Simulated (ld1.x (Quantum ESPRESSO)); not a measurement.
# Plane-wave convergence, TM potential for Cm (Z = 96)

Cm (Z = 96), norm-conserving Troullier–Martins (Kleinman–Bylander form), made with ld1.x (Quantum ESPRESSO) 7.5 (LDA (PZ), scalar-relativistic). Core [Xe] 4f14 5d10, reference 5f7 6s2 6p6 6d1 7s2 7p0. Waves: 6s (bound): rc 1.80 bohr; 6p (bound): rc 1.80 bohr; 6d (bound): rc 3.40 bohr; 5f (bound): rc 1.05 bohr. Local part: all-electron potential smoothed inside 2.50 bohr (lloc = -2). Core correction: Bessel-smoothed model core inside 0.75 bohr.

Occupied shells without a wave of their own: 7s. They enter only through the test configuration that unscreens the potential, and ld1.x also counts them in the model core charge.

The pseudo-atom Hamiltonian at the reference potential is diagonalised in spherical Bessel functions j_l(qr) that vanish at 20 bohr, with q² up to the cutoff. All-electron valence levels (Ry): 6s -4.1362, 7s -0.3462, 6p -1.9182, 7p -0.0870, 6d -0.1603, 5f -0.5085.

Task: How do the lowest levels (Ry) of each channel move with the cutoff, and are there ghosts?

Result:

```json
{"cutoff (Ry)": "8", "s #1": "-3.8163", "s #2": "-0.3593", "s #3": "-0.0035", "p #1": "-1.8208", "p #2": "-0.0818", "d #1": "-0.1490", "d #2": "0.0548", "f #1": "0.0988", "f #2": "0.2073", "Σ f·Δε (mRy)": "5495.8"}
{"cutoff (Ry)": "18", "s #1": "-4.0894", "s #2": "-0.3633", "s #3": "-0.0039", "p #1": "-1.8694", "p #2": "-0.0847", "d #1": "-0.1602", "d #2": "0.0539", "f #1": "0.0988", "f #2": "0.2071", "Σ f·Δε (mRy)": "4638.8"}
{"cutoff (Ry)": "30", "s #1": "-4.1136", "s #2": "-0.3640", "s #3": "-0.0040", "p #1": "-1.9140", "p #2": "-0.0865", "d #1": "-0.1603", "d #2": "0.0539", "f #1": "0.0988", "f #2": "0.2069", "Σ f·Δε (mRy)": "4321.2"}
{"cutoff (Ry)": "50", "s #1": "-4.1346", "s #2": "-0.3643", "s #3": "-0.0040", "p #1": "-1.9167", "p #2": "-0.0866", "d #1": "-0.1603", "d #2": "0.0539", "f #1": "0.0987", "f #2": "0.2054", "Σ f·Δε (mRy)": "4261.2"}
{"cutoff (Ry)": "70", "s #1": "-4.1354", "s #2": "-0.3643", "s #3": "-0.0040", "p #1": "-1.9181", "p #2": "-0.0867", "d #1": "-0.1603", "d #2": "0.0539", "f #1": "0.0479", "f #2": "0.1006", "Σ f·Δε (mRy)": "3896.1"}
{"cutoff (Ry)": "110", "s #1": "-4.1362", "s #2": "-0.3643", "s #3": "-0.0040", "p #1": "-1.9183", "p #2": "-0.0867", "d #1": "-0.1603", "d #2": "0.0539", "f #1": "-0.4416", "f #2": "0.0990", "Σ f·Δε (mRy)": "467.2"}
{"cutoff (Ry)": "160", "s #1": "-4.1362", "s #2": "-0.3643", "s #3": "-0.0040", "p #1": "-1.9183", "p #2": "-0.0867", "d #1": "-0.1603", "d #2": "0.0539", "f #1": "-0.5061", "f #2": "0.0990", "Σ f·Δε (mRy)": "15.6"}
{"cutoff (Ry)": "260", "s #1": "-4.1363", "s #2": "-0.3643", "s #3": "-0.0040", "p #1": "-1.9183", "p #2": "-0.0867", "d #1": "-0.1603", "d #2": "0.0539", "f #1": "-0.5083", "f #2": "0.0990", "Σ f·Δε (mRy)": "0.4"}
{"cutoff (Ry)": "400", "s #1": "-4.1363", "s #2": "-0.3643", "s #3": "-0.0040", "p #1": "-1.9183", "p #2": "-0.0867", "d #1": "-0.1603", "d #2": "0.0539", "f #1": "-0.5083", "f #2": "0.0990", "Σ f·Δε (mRy)": "0.0"}
```

Result: no extra level below or beside the all-electron valence levels (s, p, d, f tested); 10 mRy is reached at 180 Ry and 1 mRy at 200 Ry.

ld1.x takes every shell without a wave as core, so the model core holds the 7s electrons as well and exchange and correlation see them twice. This cancels in the reference configuration, but the file is broken for other ones, and its errors say nothing about a proper core correction. Its largest configuration-test error is -2120 meV.

The run behind this needed 4.3 s of wall time on one thread (processor not recorded).
